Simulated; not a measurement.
Consider the ligand exchange at the Si–C bond: `C=C=C(F)[SiH2]F` + `C#CO` → `C#CO[SiH2]F` + `C=C=CF`.

Computed with an electronic-structure code on PBE0-D4/def2-TZVP structures; ΔE is electronic, products minus reactants. CBS: MP2 limit from def2 TZ/QZ plus the TZ coupled-cluster correction, frozen cores. This one scheme is used for every species. Functionals use def2-TZVPP. HSE06 is defined as in plane-wave codes. One conformer a species, not always the lowest.

```
             level  ΔE (kJ/mol)  difference from CCSD(T)/CBS
        r2SCANh-D4        -94.9                          3.6
          HSE06-D4        -87.9                         10.6
           ωB97X-V        -95.1                          3.4
           ωB97M-V        -94.8                          3.7
            B2PLYP       -100.1                         -1.6
          PBE-QIDH        -96.3                          2.2
             HSE06        -89.2                          9.3
RPA@PBE/def2-TZVPP        -98.6                         -0.1
    MP2/def2-TZVPP       -100.7                         -2.2
SCS-MP2/def2-QZVPP       -103.4                         -4.9
       CCSD(T)/CBS        -98.5                            0
```

Largest T1 diagnostic among the species: 0.013.

From r2SCAN to r2SCAN0 (25 % exact exchange), in def2-TZVPP and without D4, ΔE moves by −3.2 kJ/mol. At CCSD(T), def2-SVP lies +8.4 kJ/mol from the extrapolated value and def2-TZVPP −0.8 kJ/mol.

CCSD(T)/CBS has its own doubt, a few kJ/mol and more with outer-core shells, so smaller differences from it don't rank the levels.

Wall times of runs on species here (5 to 10 atoms): PBE0-D4/def2-TZVPP single point (4 runs), 0.45 to 11 s each on 2 to 4 threads; wB97X-V/def2-TZVPP single point (4 runs), 1.1 to 36 s each on 2 to 4 threads; CCSD(T)/def2-QZVPP single point, 33 s on 4 threads; CCSD(T)/def2-TZVPP single point (4 runs), 2.7 s to 3.6 min each on 2 to 4 threads. They ran on various Arm Neoverse and Intel Xeon processors. The hosts were shared, so the times are rough. The program was a development build.
